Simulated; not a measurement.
The same path of C2H6AlNO (11 atoms, charge 0, multiplicity 1) was run twice with different band settings. The coordinate that changes most is the dihedral H8–C1–N2–Al3.

Level of theory: RKS LDA/6-31G*.

Relaxed end points:

```xyz
11
Properties=species:S:1:pos:R:3
C -0.926 -0.755 0.666
N 0.024 0.023 -0.108
Al 1.449 0.899 0.598
C -0.239 0.054 -1.456
O -1.181 -0.514 -1.981
H -0.652 -0.724 1.735
H -0.942 -1.805 0.319
H -1.950 -0.359 0.535
H 1.607 0.766 2.180
H 2.368 1.694 -0.434
H 0.507 0.663 -2.033
```

```xyz
11
Properties=species:S:1:pos:R:3
C -0.857 -0.826 0.674
N 0.049 -0.002 -0.106
Al 0.907 1.464 0.535
C 0.215 -0.421 -1.403
O -0.337 -1.397 -1.881
H -0.498 -1.871 0.708
H -1.860 -0.846 0.210
H -0.934 -0.428 1.701
H 0.603 1.812 2.061
H 1.858 2.227 -0.493
H 0.920 0.230 -1.986
```

Common settings: movable images 5; climbing image yes; spring 5.0 eV/Å²; optimiser quadratic models (default); start path IDPP; force threshold 0.05 eV/Å; end points relaxed.

| run | iteration limit |
| --- | --- |
| 1 | 60 |
| 2 | 10 |

Problem. What does each run give, and how far can it be trusted?

Solution. Run 1: converged after 7 iterations, highest image 0.038 eV above the first end. A vibrational analysis at the climbing image gives one clearly imaginary mode, 101i cm⁻¹: a first-order saddle point.
Run 2: converged after 7 iterations, highest image 0.038 eV above the first end. Another band between the same ends (5 images) ends at a top of the same energy, where a vibrational analysis finds 1 clearly imaginary mode.

Wall time of the runs: LDA/6-31G* relaxation (2 runs, 11 atoms), 28 to 58 s each; LDA/6-31G* path search (2 runs, 11 atoms), 93 to 95 s each; LDA/6-31G* vibrational analysis, 1.8 min. They ran on one thread of Arm Neoverse V1. Launch command: `dft run input.yaml --threads 1 --pin off --max-ram 2048MiB --backend cpu --events-out ev --progress --plain --runs-dir out`. Each time covers all that its run computed. The hosts were shared with other jobs. The program was a development build.
